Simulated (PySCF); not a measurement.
B3LYP has the VWN-RPA correlation part, as in Gaussian. 

The numbers are results of PySCF 2.14.0 with B3LYP-D3(BJ)/def2-TZVP, not measurements.

```python
import json, numpy as np
from pyscf import gto, dft
from fastk import lowrank_exchange
atoms = """
Si    -1.790571    -0.496997     0.211004
C     -0.645869     0.978122     0.349457
C      0.668561     1.019713     0.095908
Si     1.780386    -0.398965    -0.410753
H     -1.288158    -1.474813    -0.779526
H     -1.944795    -1.174995     1.521228
H     -3.124127    -0.014151    -0.219762
H     -1.125979     1.907831     0.656865
H      1.170168     1.981325     0.210186
H      1.252031    -1.693785     0.072955
H      3.121934    -0.173901     0.178041
H      1.926419    -0.459385    -1.885602
"""
def scf(charge, spin, dm0=None):
    mol = gto.M(atom=atoms, basis='def2-tzvp', ecp={}, charge=charge, spin=spin, verbose=4, max_memory=1680)
    mf = dft.KS(mol, xc='b3lyp').density_fit(auxbasis="def2-universal-jkfit")
    mf.disp = 'd3bj'
    mf.grids.level = 3
    mf.conv_tol = 1e-8
    mf.max_cycle = 60
    mf.kernel(dm0)
    if not mf.converged:
        mf = mf.newton().run(mf.mo_coeff, mf.mo_occ).undo_soscf()
    return mf
mf = scf(0, 0)
lowrank_exchange(mf)  # same exchange matrices as the stock routine, built faster for response steps
e, occ = np.ravel(mf.mo_energy), np.ravel(mf.mo_occ)
ev = 27.211386245988
occupied, empty = np.sort(e[occ > 0]) * ev, np.sort(e[occ == 0]) * ev
print("highest occupied levels (eV):", np.round(occupied[-6:], 3))
print("lowest empty levels (eV):", np.round(empty[:6], 3))
res = dict(converged=bool(mf.converged), energy=mf.e_tot, dispersion=float(mf.get_dispersion()) if mf.do_disp() else 0.0, nlc=bool(mf.do_nlc()), nao=mf.mol.nao, cycles=mf.cycles,
           occupied=occupied[-8:].tolist(), empty=empty[:8].tolist(), dipole=mf.dip_moment().tolist(), s2=float(mf.spin_square()[0]),
           mulliken=mf.mulliken_pop(verbose=3)[1].tolist(), meta_lowdin=mf.mulliken_meta(verbose=3)[1].tolist())
mf.grids = dft.gen_grid.Grids(mf.mol).set(level=1).build()  # coarser grid for the response steps
res["stable_to_uks"] = bool(mf.stability(internal=False, external=True, return_status=True)[3])
json.dump(res, open("result.json", "w"))
```

Output (fastk is a local helper that only speeds up exchange builds; the second block of atomic charges is the meta-Löwdin one):

```
nuclear repulsion = 197.101356019474
number of shells = 80
number of NR pGTOs = 282
number of NR cGTOs = 184
basis = def2-tzvp
ecp = {}

******** <class 'pyscf.df.df_jk.DFRKS'> ********
method = DFRKS
initial guess = minao
damping factor = 0
level_shift factor = 0
DIIS = <class 'pyscf.scf.diis.CDIIS'>
diis_start_cycle = 1
diis_space = 8
diis_damp = 0
SCF conv_tol = 1e-08
SCF conv_tol_grad = None
SCF max_cycles = 60
direct_scf = False
XC library pyscf.dft.libxc version 7.1.2
    S. Lehtola, C. Steigemann, M. J. T. Oliveira, and M. A. L. Marques,  SoftwareX 7, 1–5 (2018)
XC functionals = b3lyp
    P. J. Stephens, F. J. Devlin, C. F. Chabalowski, and M. J. Frisch,  J. Phys. Chem. 98, 11623 (1994)
radial grids:
    Treutler-Ahlrichs [JCP 102, 346 (1995); DOI:10.1063/1.469408] (M4) radial grids

becke partition: Becke, JCP 88, 2547 (1988); DOI:10.1063/1.454033
grids dens level: 3
symmetrized grids: False
small_rho_cutoff = 0
Initial guess from minao.
tot grids = 145064
******** <class 'pyscf.df.df.DF'> ********
auxbasis = def2-universal-jkfit
Calc dispersion correction with DFTD3.
Parameters: xc=b3lyp, version=d3bj, atm=False
init E= -660.015492013773
  HOMO = -0.319376911640041  LUMO = -0.114787054828795  gap/eV = 5.56717
cycle= 1 E= -660.055940742846  delta_E= -0.0404  |g|= 0.357  |ddm|= 2.49
  HOMO = -0.221853180746418  LUMO = -0.00694986977089584  gap/eV = 5.84782
cycle= 2 E= -660.037504737418  delta_E= 0.0184  |g|= 0.426  |ddm|= 0.532
  HOMO = -0.290375663197422  LUMO = -0.0534372479449843  gap/eV = 6.44742
cycle= 3 E= -660.086285492065  delta_E= -0.0488  |g|= 0.0443  |ddm|= 0.354
  HOMO = -0.284182597273752  LUMO = -0.0470379464427886  gap/eV = 6.45303
cycle= 4 E= -660.08688037785  delta_E= -0.000595  |g|= 0.00873  |ddm|= 0.0427
  HOMO = -0.285394371501711  LUMO = -0.048286377067015  gap/eV = 6.45204
cycle= 5 E= -660.086898376485  delta_E= -1.8e-05  |g|= 0.00159  |ddm|= 0.00878
  HOMO = -0.285245593583539  LUMO = -0.0480951176053885  gap/eV = 6.45319
cycle= 6 E= -660.086899182498  delta_E= -8.06e-07  |g|= 0.00036  |ddm|= 0.00225
  HOMO = -0.285232131965254  LUMO = -0.0480787989454257  gap/eV = 6.45327
cycle= 7 E= -660.086899222323  delta_E= -3.98e-08  |g|= 5.22e-05  |ddm|= 0.000382
  HOMO = -0.285233451449935  LUMO = -0.0480827583311303  gap/eV = 6.45320
cycle= 8 E= -660.086899223158  delta_E= -8.35e-10  |g|= 1.36e-05  |ddm|= 6.79e-05
  HOMO = -0.285232948558033  LUMO = -0.0480817604249317  gap/eV = 6.45321
Extra cycle  E= -660.086899223104  delta_E= 5.4e-11  |g|= 1.98e-05  |ddm|= 2.37e-05
converged SCF energy = -660.086899223104
highest occupied levels (eV): [-9.964 -9.685 -9.548 -9.3   -8.29  -7.762]
lowest empty levels (eV): [-1.308  0.29   0.659  1.23   1.27   1.43 ]
Calc dispersion correction with DFTD3.
Parameters: xc=b3lyp, version=d3bj, atm=False
Dipole moment(X, Y, Z, Debye):  0.00896,  0.78309,  0.17459
 ** Mulliken atomic charges  **
charge of    0Si =      0.26015
charge of    1C =     -0.22075
charge of    2C =     -0.22072
charge of    3Si =      0.26014
charge of    4H =     -0.04518
charge of    5H =     -0.05173
charge of    6H =     -0.05555
charge of    7H =      0.11304
charge of    8H =      0.11304
charge of    9H =     -0.04518
charge of   10H =     -0.05555
charge of   11H =     -0.05172
 ** Mulliken atomic charges  **
charge of    0Si =      0.50387
charge of    1C =     -0.32379
charge of    2C =     -0.32375
charge of    3Si =      0.50386
charge of    4H =     -0.09994
charge of    5H =     -0.09924
charge of    6H =     -0.10010
charge of    7H =      0.11918
charge of    8H =      0.11918
charge of    9H =     -0.09994
charge of   10H =     -0.10010
charge of   11H =     -0.09924
tot grids = 42960
rhf_real2complex: lowest eigs of H = [0.18762575 0.20006502 0.25509314]
<class 'pyscf.df.df_jk.DFRKS'> wavefunction is stable in the real -> complex stability analysis
rhf_external: lowest eigs of H = [0.09373735 0.17214139 0.23213294]
<class 'pyscf.df.df_jk.DFRKS'> wavefunction is stable in the RHF/RKS -> UHF/UKS stability analysis
```

Cost: around 70 core-seconds (rough).
